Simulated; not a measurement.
# Nudged elastic band run: Al$_{16}$SiH$_{4}$

Input file:

```yaml
crystal:
  lattice:
    - [5.727565, 0.0, 0.0]
    - [2.863782, 4.960217, 0.0]
    - [0.0, 0.0, 20.014806]
  atoms:
    - { symbol: Al, position: [0.0, 0.0, 0.049963] }
    - { symbol: Al, position: [0.5, 0.0, 0.049963] }
    - { symbol: Al, position: [0.0, 0.5, 0.049963] }
    - { symbol: Al, position: [0.5, 0.5, 0.049963] }
    - { symbol: Al, position: [0.16692215, 0.16694385, 0.16721076] }
    - { symbol: Al, position: [0.66708262, 0.16645812, 0.16723323] }
    - { symbol: Al, position: [0.16642755, 0.66717717, 0.16723679] }
    - { symbol: Al, position: [0.66710925, 0.66711768, 0.16723541] }
    - { symbol: Al, position: [-0.1652623, 0.33334872, 0.28603765] }
    - { symbol: Al, position: [0.33328593, 0.33332423, 0.28604956] }
    - { symbol: Al, position: [-0.16626962, 0.8338376, 0.28611268] }
    - { symbol: Al, position: [0.33327708, 0.83482822, 0.28603677] }
    - { symbol: Al, position: [0.00057843, 0.00069729, 0.40363819] }
    - { symbol: Al, position: [0.50075862, 0.00064466, 0.40370216] }
    - { symbol: Al, position: [0.00057408, 0.50086366, 0.40365801] }
    - { symbol: Al, position: [0.50068073, 0.50079796, 0.40156595] }
    - { symbol: Si, position: [0.4853192, 0.48216946, 0.58995703] }
    - { symbol: H, position: [0.20259063, 0.6477779, 0.56527444] }
    - { symbol: H, position: [0.60132854, 0.19944064, 0.56536533] }
    - { symbol: H, position: [0.6508565, 0.59814089, 0.56443641] }
    - { symbol: H, position: [0.48663299, 0.48345784, 0.66464478] }
basis:
  ecutwfc: 420.0
kpoints:
  mp_grid: { grid: [3, 3, 1] }
hamiltonian:
  xc: pbe
  dispersion: d3bj
  pseudopotentials: { kind: paw, paw: { folder: soft_1 } }
scf:
  occupations: { method: gaussian, width: 0.1 }
  lower_state_search: "off"
neb:
  images: 5
  f_tol: 0.03
  initial_path: idpp
  max_iterations: 23
  constraints: [{ sites: [0, 1, 2, 3] }]
  final_atoms:
    - { symbol: Al, position: [0.0, 0.0, 0.04996301] }
    - { symbol: Al, position: [0.49999999, 0.0, 0.04996301] }
    - { symbol: Al, position: [5.0e-08, 0.49999997, 0.04996301] }
    - { symbol: Al, position: [0.50000005, 0.49999997, 0.04996301] }
    - { symbol: Al, position: [0.16642378, 0.16682041, 0.16509962] }
    - { symbol: Al, position: [0.66625527, 0.16722478, 0.16631194] }
    - { symbol: Al, position: [0.16715788, 0.66642414, 0.16632492] }
    - { symbol: Al, position: [0.66641829, 0.66684469, 0.16635542] }
    - { symbol: Al, position: [-0.16517756, 0.33283676, 0.28193341] }
    - { symbol: Al, position: [0.33314488, 0.33333329, 0.28192604] }
    - { symbol: Al, position: [-0.16684312, 0.83366757, 0.28253436] }
    - { symbol: Al, position: [0.3329136, 0.83447462, 0.28198942] }
    - { symbol: Al, position: [-0.00335304, -6.3e-05, 0.39896668] }
    - { symbol: Al, position: [0.50228754, -0.00245048, 0.39894823] }
    - { symbol: Al, position: [-0.00067928, 0.50317933, 0.39889187] }
    - { symbol: Al, position: [0.49913472, 0.50010752, 0.40413445] }
    - { symbol: Si, position: [0.49722089, 0.50156863, 0.52901564] }
    - { symbol: H, position: [0.83096425, 0.8326006, 0.44985413] }
    - { symbol: H, position: [0.57266497, 0.22961475, 0.55719111] }
    - { symbol: H, position: [0.69326388, 0.57819246, 0.55687722] }
    - { symbol: H, position: [0.22417357, 0.69876848, 0.55651589] }
  order_check: false
```

Launched with:

```bash
$ dft run input.yaml --threads 1 --pin off --max-ram 3072MiB --backend cpu --events-out ev --progress --plain --runs-dir out
```

Output, in part (warnings, iteration lines):

```
NEB end point (image 0): max|allowed force component| = 4.256e-3 eV/Å (the criterion of neb.relax_end_points is 1.000e-2)
NEB iter   1: max|band force component| = 3.229e0 eV/Å  barrier→ = 2.4019 eV  barrier← = 2.1651 eV  Δτ_max = 0.2000 Å  (76 SCF iters)
NEB iter   2: max|band force component| = 2.120e0 eV/Å  barrier→ = 1.4409 eV  barrier← = 1.2041 eV  Δτ_max = 0.2000 Å  (45 SCF iters)
NEB iter   3: max|band force component| = 2.279e0 eV/Å  barrier→ = 0.8357 eV  barrier← = 0.5989 eV  Δτ_max = 0.1027 Å  (43 SCF iters)
NEB iter   4: max|band force component| = 8.926e-1 eV/Å  barrier→ = 0.5767 eV  barrier← = 0.3399 eV  Δτ_max = 0.2000 Å  (42 SCF iters)
NEB iter   5: max|band force component| = 1.292e0 eV/Å  barrier→ = 0.3827 eV  barrier← = 0.1459 eV  Δτ_max = 0.1020 Å  (41 SCF iters)
NEB iter   6: max|band force component| = 3.960e-1 eV/Å  barrier→ = 0.3290 eV  barrier← = 0.0922 eV  CI = image 4  Δτ_max = 0.1985 Å  (41 SCF iters)
NEB iter   7: max|band force component| = 2.475e-1 eV/Å  barrier→ = 0.3542 eV  barrier← = 0.1175 eV  CI = image 4  Δτ_max = 0.2000 Å  (40 SCF iters)
NEB iter   8: max|band force component| = 2.918e-1 eV/Å  barrier→ = 0.3839 eV  barrier← = 0.1471 eV  CI = image 4  Δτ_max = 0.2000 Å  (39 SCF iters)
NEB iter   9: max|band force component| = 4.225e-1 eV/Å  barrier→ = 0.3817 eV  barrier← = 0.1450 eV  CI = image 4  Δτ_max = 0.2000 Å  (40 SCF iters)
NEB iter  10: max|band force component| = 4.235e-1 eV/Å  barrier→ = 0.4040 eV  barrier← = 0.1672 eV  CI = image 4  Δτ_max = 0.2000 Å  (42 SCF iters)
NEB iter  11: max|band force component| = 3.051e-1 eV/Å  barrier→ = 0.4510 eV  barrier← = 0.2142 eV  CI = image 4  Δτ_max = 0.2000 Å  (41 SCF iters)
NEB iter  12: max|band force component| = 1.928e-1 eV/Å  barrier→ = 0.4640 eV  barrier← = 0.2272 eV  CI = image 4  Δτ_max = 0.2000 Å  (39 SCF iters)
NEB iter  13: max|band force component| = 1.640e-1 eV/Å  barrier→ = 0.4608 eV  barrier← = 0.2240 eV  CI = image 4  Δτ_max = 0.2000 Å  (37 SCF iters)
NEB iter  14: max|band force component| = 1.168e-1 eV/Å  barrier→ = 0.4380 eV  barrier← = 0.2012 eV  CI = image 4  Δτ_max = 0.1645 Å  (36 SCF iters)
NEB iter  15: max|band force component| = 4.373e-1 eV/Å  barrier→ = 0.4592 eV  barrier← = 0.2224 eV  CI = image 4  Δτ_max = 0.0806 Å  (36 SCF iters)
NEB iter  16: max|band force component| = 3.764e-1 eV/Å  barrier→ = 0.4526 eV  barrier← = 0.2158 eV  CI = image 4  Δτ_max = 0.1582 Å  (34 SCF iters)
NEB iter  17: max|band force component| = 7.494e-2 eV/Å  barrier→ = 0.4299 eV  barrier← = 0.1931 eV  CI = image 4  Δτ_max = 0.1912 Å  (36 SCF iters)
NEB iter  18: max|band force component| = 1.211e-1 eV/Å  barrier→ = 0.4270 eV  barrier← = 0.1902 eV  CI = image 4  Δτ_max = 0.1980 Å  (37 SCF iters)
NEB iter  19: max|band force component| = 1.006e-1 eV/Å  barrier→ = 0.4252 eV  barrier← = 0.1884 eV  CI = image 4  Δτ_max = 0.2000 Å  (36 SCF iters)
NEB iter  20: max|band force component| = 9.627e-2 eV/Å  barrier→ = 0.4242 eV  barrier← = 0.1874 eV  CI = image 4  Δτ_max = 0.2000 Å  (35 SCF iters)
NEB iter  21: max|band force component| = 7.269e-2 eV/Å  barrier→ = 0.4236 eV  barrier← = 0.1868 eV  CI = image 4  Δτ_max = 0.2000 Å  (32 SCF iters)
NEB iter  22: max|band force component| = 6.109e-2 eV/Å  barrier→ = 0.4229 eV  barrier← = 0.1861 eV  CI = image 4  Δτ_max = 0.2000 Å  (34 SCF iters)
NEB iter  23: max|band force component| = 6.387e-2 eV/Å  barrier→ = 0.4223 eV  barrier← = 0.1856 eV  CI = image 4  Δτ_max = 0.2000 Å  (34 SCF iters)
Error: NEB band did not converge after 23 iterations: max|band force component| = 6.39e-2 eV/Å (threshold 3.0e-2); raise `neb.max_iterations` in a new run, which can start from the last band evaluated (`neb.initial_path`, with `crystal.atoms` and `neb.final_atoms` set to its first and last images), …
```

The run ended unconverged. The band didn't meet its force threshold, so its energies are provisional: the largest band force was still 0.06 eV/Å, and over the last iterations the top stayed at 0.42 eV. Neighbouring images lie up to 2.8 Å apart, so the band is torn or far too coarse. Inner images lie below an end point, which means an intermediate or an end that isn't the lowest structure nearby. Limits of this set-up: coarse k mesh, slab without dipole correction.

Final band (atoms are numbered from 1 in the order of the input):

| image | path coordinate (Å) | energy (eV) | Si17–H18 (Å) | Al16–Si17 (Å) |
| --- | --- | --- | --- | --- |
| 0 | 0.00 | 0.00 | 1.49 | 3.77 |
| 1 | 2.38 | -0.01 | 1.49 | 3.82 |
| 2 | 4.76 | -0.02 | 1.49 | 3.89 |
| 3 | 7.13 | 0.03 | 1.50 | 3.64 |
| 4 | 9.51 | 0.42 | 1.90 | 2.56 |
| 5 | 12.35 | 0.22 | 2.97 | 2.50 |
| 6 | 15.20 | 0.24 | 3.66 | 2.50 |

Time of the run: 26 min on 1 thread of Arm Neoverse V1 (shared host), peak memory 0.99 GiB.
